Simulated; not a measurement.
All-electron atom: No in [Rn] 5f14 7s2. Calculated with a radial shooting solver on a logarithmic mesh with Libxc functionals: scalar-relativistic Kohn-Sham, LDA (Slater exchange, Perdew-Wang correlation), spin-polarised, spherical densities, finite nucleus; Fermi nuclear charge, rms radius 5.9 fm (estimated from 0.836 A^(1/3) + 0.57 fm); hard spherical wall at 2.5 bohr.

Unscreened Slater integrals over Kohn-Sham orbitals (hartree). They are taken over the spin-up orbitals. Empty in this configuration: 6d.

\begin{tabular}{lr}
integral & value \\ \hline
F0(7s,7s) & 0.56720 \\
F0(7s,5f) & 0.66531 \\
G3(7s,5f) & 0.089622 \\
F0(7s,6p) & 0.59544 \\
G1(7s,6p) & 0.10146 \\
F0(7s,6s) & 0.62924 \\
G0(7s,6s) & 0.061066 \\
F0(7s,6d) & 0.57032 \\
G2(7s,6d) & 0.16313 \\
F0(5f,5f) & 0.89496 \\
F2(5f,5f) & 0.44749 \\
F4(5f,5f) & 0.29233 \\
F6(5f,5f) & 0.21457 \\
F0(5f,6p) & 0.71949 \\
F2(5f,6p) & 0.32623 \\
G2(5f,6p) & 0.20875 \\
G4(5f,6p) & 0.15801 \\
F0(5f,6s) & 0.80026 \\
G3(5f,6s) & 0.25164 \\
F0(5f,6d) & 0.66305 \\
F2(5f,6d) & 0.27296 \\
F4(5f,6d) & 0.15955 \\
G1(5f,6d) & 0.14451 \\
G3(5f,6d) & 0.12477 \\
G5(5f,6d) & 0.099507 \\
F0(6p,6p) & 0.64557 \\
F2(6p,6p) & 0.37170 \\
F0(6p,6s) & 0.68664 \\
G1(6p,6s) & 0.43933 \\
F0(6p,6d) & 0.60957 \\
F2(6p,6d) & 0.34535 \\
G1(6p,6d) & 0.39987 \\
G3(6p,6d) & 0.26812 \\
F0(6s,6s) & 0.74704 \\
F0(6s,6d) & 0.63811 \\
G2(6s,6d) & 0.23372 \\
F0(6d,6d) & 0.58395 \\
F2(6d,6d) & 0.34474 \\
F4(6d,6d) & 0.24907 \\
\end{tabular}

Run time: the run behind this took 0.45 s of wall time on one thread (processor not recorded).
